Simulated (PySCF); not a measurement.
**Continuum solvent and chemical shifts**

Geometry (Å), atoms numbered from 1 in this order:
```xyz
11

C    -1.2503   -0.2706   -0.7003
S    -0.1534   -0.4571    0.6849
O    -0.7322    0.2051    1.8405
O     0.3389   -1.8225    0.7274
C     1.2999    0.5913    0.1607
F     2.1601    0.6501    1.1533
F     0.8865    1.8124   -0.1476
F     1.8763    0.0527   -0.9014
H    -1.5209    0.7870   -0.8043
H    -2.1322   -0.8706   -0.4363
H    -0.7668   -0.6704   -1.6000
```

GIAO PBE0/pcSseg-1 in PySCF on one PBE0-D3(BJ)/def2-SVP conformer, non-relativistic, equivalent nuclei averaged. Solvents enter as an IEF-PCM continuum (chloroform with ε = 4.7, dichloromethane with ε = 8.9) around the gas-phase geometry. Shifts are referred to TMS, CS2, CFCl3 computed in the same medium.

Gas phase, δ in ppm: C5 126.2, C1 39.8, S2 307.2, F6/F7/F8 -93.3, H9/H10/H11 2.81. Dipole moment 3.82 D.

(1) How does each δ change in the continuum?

(2) Which nuclei move most (in ppm), and what does the model miss?

Answers

(1) 
```csv
atoms,environment,"Δδ, chloroform","Δδ, dichloromethane"
C5,CF3 carbon,+0.9,+1.1
C1,methyl carbon bonded to S,+1.6,+2.0
S2,sulfone sulfur,+6.1,+7.3
F6/F7/F8,fluorine of an SCF3 group,+2.7,+3.2
H9/H10/H11,hydrogen on a methyl carbon bonded to S,+0.32,+0.38
```

Changes are relative to the gas phase. The dipole moment becomes 4.54 D in chloroform, 4.68 D in dichloromethane.

(2) S2 (sulfone sulfur, +7.3 ppm) in dichloromethane. A continuum only polarises the solute; specific hydrogen bonds, the anisotropy of aromatic solvents and changes of geometry or conformer are outside it.

Timing: 3 timed runs behind this (PBE0/pcSseg-1 NMR shielding; inputs of 11 atoms) took 15 to 52 s of wall time each, on one thread (processor not recorded).
